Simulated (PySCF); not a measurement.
**AtC: from constants to spectrum**

UHF-CCSD(T) constants of AtC, ²Π (doublet), unpaired electrons π ↑ (PySCF, scalar-relativistic core potentials, basis sets At aug-cc-pVDZ-PP with ECP60, C aug-cc-pVDZ; masses 209.9871 and 12.0000 u):

```
ωe           : 567.6 cm⁻¹
ωexe         : 2.42 cm⁻¹
Be           : 0.31452 cm⁻¹
αe           : 0.00207 cm⁻¹
De to At + C : 2.35 eV
```

**Question.** What force constant and bond length do these constants imply?

**Answer.** Reduced mass μred = 11.351 u; k = 5.8918×10⁻⁷·μred·ωe² (u, cm⁻¹, mdyn/Å) = 2.15 mdyn/Å; Re = √(16.8576/(μred·Be)) (u, cm⁻¹, Å) = 2.173 Å.

**Question.** Estimate the centrifugal constant D from the Kratzer relation and find the Dunham coefficient a1.

**Answer.** D = 4Be³/ωe² = 3.86e-07 cm⁻¹; a1 = −1 − αeωe/(6Be²) = -2.98.

Correlated steps freeze 5 core orbitals. Correlated levels converge slowly with the basis: in double zeta they bind strong bonds too weakly, by up to about 1 eV, and carry superposition errors of some tenths. These are scalar-relativistic numbers at best; spin–orbit coupling would shift them, the dissociation energy most. The state was picked by a PBE0 search and need not be the measured ground state.
